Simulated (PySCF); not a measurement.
A homologous series of growing length: n-germane mercapto/mercapto. Gas-phase values, no solvent. One relaxed conformer stands for each flexible species; it need not be the lowest. Strings in code marks are SMILES.

Method: PBE-D3(BJ)/def2-TZVP // B3LYP-D3(BJ)/def2-SVP (PySCF 2.14.0). 

```tsv
n	species	HOMO (eV)
2	`[GeH2]([SH])[GeH2][SH]`	-5.89
3	`[SH][GeH2][GeH2][GeH2][SH]`	-5.86
4	`[SH][GeH2][GeH2][GeH2][GeH2][SH]`	-5.85
5	`[SH][GeH2][GeH2][GeH2][GeH2][GeH2][SH]`	-5.94
6	`[SH][GeH2][GeH2][GeH2][GeH2][GeH2][GeH2][SH]`	-5.82
```

### Question
Fit the HOMO to a + b/n by least squares . Does the fit settle the limit of the infinite chain?

### Answer
a = -5.85 eV and b = -0.06 eV, with a largest residual of 0.07 eV. It doesn't settle the limit: the largest residual exceeds the whole change that the fit gives from n = 2 to n = 6. The HOMO doesn't move steadily with n here, and with one conformer per length, differences in conformation can hide the effect of length. So a is only the intercept of a poorly determined line.
